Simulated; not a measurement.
Program: an electronic-structure code. Geometries: PBE0-D4/def2-TZVP. ΔE: electronic, gas phase. CCSD(T)/CBS adds triple-zeta CCSD(T) − MP2 to the extrapolated MP2 energy (def2 sets, frozen cores). For Br, Ga outer-core shells are correlated without core-valence functions, which leaves a few kJ/mol of doubt a bond. Scalar relativity is left out up to krypton. Each species was taken in one conformer, which may not be the lowest.

Consider the redistribution: `[OH][Ga]([F])[Br]` + `[NH2][AlH][CH2][SiH3]` → `[OH][Ga]([F])[CH2][SiH3]` + `[NH2][AlH][Br]`.

| species | CCSD(T)/CBS(def2) energy (Eh) |
| --- | --- |
| `[OH][Ga]([F])[Br]` | -4672.95707 |
| `[NH2][AlH][CH2][SiH3]` | -628.70725 |
| `[OH][Ga]([F])[CH2][SiH3]` | -2429.73627 |
| `[NH2][AlH][Br]` | -2871.94728 |

(1) Work out ΔE.

Largest T1 diagnostic among the species: 0.014.

Answers

(1) ΔE = (-2429.73627) + (-2871.94728) − (-4672.95707) − (-628.70725) = -0.01923 Eh = -50.5 kJ/mol.

Wall-clock times of runs on species here: PBE0-D4/def2-TZVP vibrational analysis (3 runs), 80 s to 2.9 min each. They ran on 2 to 4 threads of virtual AMD Turin (where recorded). Some shared hosts; development build.
